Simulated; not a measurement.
The numbers below are computed, except where a source is named.
The rutherfordium ion Rf11+, configuration [Rn] 5f7.

Code: a radial shooting solver on a logarithmic mesh with Libxc functionals. Model: scalar-relativistic Kohn-Sham, LDA (Slater exchange, VWN5 correlation), spin-polarised, spherical densities, finite nucleus; open shells are filled with parallel spins first (spin-orbit coupling, left out, can overturn this in heavy ions); Fermi nuclear charge, rms radius 5.95 fm (estimated from 0.836 A^(1/3) + 0.57 fm).

Energy parts (eV):
part                       energy
total                 -1045101.32
kinetic                1306918.76
electron-nucleus      -2698225.96
Hartree                 361604.59
exchange-correlation    -15398.71

Orbitals (lengths in bohr, moments of r in powers of bohr; <r^-3> diverges for s and p1/2):
| orbital | occ. | eigenvalue (eV) | <r^-3> | <r> | <r^4> |
|---|---|---|---|---|---|
| 1s up | 1 | -157743.2 | - | 0.01125 | 9.885e-08 |
| 1s down | 1 | -157743.2 | - | 0.01125 | 9.885e-08 |
| 2s up | 1 | -31171.57 | - | 0.04715 | 0.00001265 |
| 2s down | 1 | -31171.46 | - | 0.04715 | 0.00001265 |
| 2p up | 3 | -24620.80 | 81590 | 0.04578 | 0.00001339 |
| 2p down | 3 | -24620.68 | 81590 | 0.04578 | 0.00001339 |
| 3s up | 1 | -8329.659 | - | 0.1222 | 0.0004458 |
| 3s down | 1 | -8328.056 | - | 0.1222 | 0.0004457 |
| 3p up | 3 | -6559.497 | 20790 | 0.1295 | 0.0005953 |
| 3p down | 3 | -6557.790 | 20790 | 0.1295 | 0.0005952 |
| 3d up | 5 | -5306.831 | 2027 | 0.1187 | 0.0004699 |
| 3d down | 5 | -5305.419 | 2027 | 0.1187 | 0.0004697 |
| 4s up | 1 | -2424.582 | - | 0.2615 | 0.008492 |
| 4s down | 1 | -2423.414 | - | 0.2615 | 0.008490 |
| 4p up | 3 | -1848.972 | 5835 | 0.2876 | 0.01275 |
| 4p down | 3 | -1847.876 | 5835 | 0.2876 | 0.01273 |
| 4d up | 5 | -1371.849 | 530.7 | 0.2968 | 0.01554 |
| 4d down | 5 | -1370.632 | 530.8 | 0.2967 | 0.01549 |
| 4f up | 7 | -902.5217 | 123.8 | 0.2846 | 0.01499 |
| 4f down | 7 | -900.8534 | 123.8 | 0.2845 | 0.01492 |
| 5s up | 1 | -735.3435 | - | 0.5224 | 0.1288 |
| 5s down | 1 | -730.7048 | - | 0.5214 | 0.1279 |
| 5p up | 3 | -545.6599 | 1605 | 0.5929 | 0.2176 |
| 5p down | 3 | -540.1594 | 1615 | 0.5919 | 0.2167 |
| 5d up | 5 | -375.1650 | 128.6 | 0.6686 | 0.3701 |
| 5d down | 5 | -369.3018 | 129.2 | 0.6683 | 0.3713 |
| 5f up | 7 | -213.7423 | 21.80 | 0.8000 | 0.8542 |
| 5f down | 0 | -208.1042 | 21.64 | 0.8049 | 0.8869 |
| 6s up | 1 | -259.3922 | - | 1.035 | 1.922 |
| 6s down | 1 | -255.2173 | - | 1.042 | 1.979 |
| 6p up | 3 | -201.6428 | 401.7 | 1.208 | 3.571 |
| 6p down | 3 | -198.6713 | 389.1 | 1.219 | 3.701 |

The highest occupied level is 6p down at -198.67 eV. The configuration is held as typed, so some empty levels lie below it. The spin density at the nucleus is -48.1 e/bohr^3 (1s 0.0, 2s -15.5, 3s -62.3, 4s 41.7, 5s -175.3, 6s 163.4). For comparison, the ionisation energy in NIST's Atomic Spectra Database is 225 eV (theoretical). In exact Kohn-Sham theory the highest level is minus the ionisation energy, but local and semilocal functionals leave it too shallow, through self-interaction and a potential that decays too fast; potentials with the right tail come closer. Spin moment in Bohr magnetons: 7. The electron density at the nucleus is 1.942e+07 e/bohr^3 (large components only). Summed over all electrons, <r^2> = 28.73 bohr^2, which gives a Langevin (diamagnetic) susceptibility term of -22.8 x 10^-6 cm^3/mol. The density falls to 0.001 e/bohr^3 at r = 2.49 bohr.

Run time: the run behind this needed 0.33 s of wall time on one thread (processor not recorded).
